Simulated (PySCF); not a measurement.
Geometry (Å), X unknown:
| atom | x | y | z |
| --- | --- | --- | --- |
| X1 | -0.34 | 0.68 | -0.02 |
| C2 | -0.66 | 1.83 | -1.90 |
| C3 | -1.14 | 1.85 | 1.70 |
| O4 | 1.54 | 0.21 | 0.22 |
| Si5 | 2.34 | -1.25 | 0.28 |
| O6 | 1.20 | -2.46 | 0.14 |
| Si7 | -0.44 | -2.63 | -0.05 |
| O8 | -1.11 | -1.11 | -0.12 |
| H9 | -1.74 | 1.86 | -2.17 |
| H10 | -0.32 | 2.87 | -1.77 |
| H11 | -0.12 | 1.41 | -2.77 |
| H12 | -0.55 | 2.77 | 1.85 |
| H13 | -1.13 | 1.30 | 2.66 |
| H14 | -2.19 | 2.15 | 1.51 |
| H15 | 3.29 | -1.35 | -0.86 |
| H16 | 3.03 | -1.40 | 1.59 |
| H17 | -0.99 | -3.37 | 1.12 |
| H18 | -0.71 | -3.36 | -1.32 |

Total charge 0, multiplicity 1, PBE0-D3(BJ)/def2-SVP geometry.

GIAO shieldings of the other atoms, PBE0, x2c-TZVPall-2c with free s on X and pcSseg-1 elsewhere, two-component X2C with screened spin–orbit coupling, gas phase (PySCF).

```
                 atoms  spin-free (ppm)  with spin–orbit (ppm)
                 O4/O8              6.8                    1.7
                    O6            238.0                  239.2
                 C2/C3            151.6                  142.8
H9/H10/H11/H12/H13/H14            30.59                  30.63
       H15/H16/H17/H18            26.20                  26.03
```

The difference holds spin–orbit coupling.

What is X, and roughly what is its own shielding with spin–orbit coupling?

## Answers

X is zirconium (Zr); σ = 753 ppm at X1. The compound is (Me)2Zr(OSiH2)2O.

Run times: of two timed runs behind this (inputs of 18 atoms), the shorter took 4.1 min of wall time and the longer 14 min, on one thread of AMD EPYC 7571. The hosts were shared with other jobs.
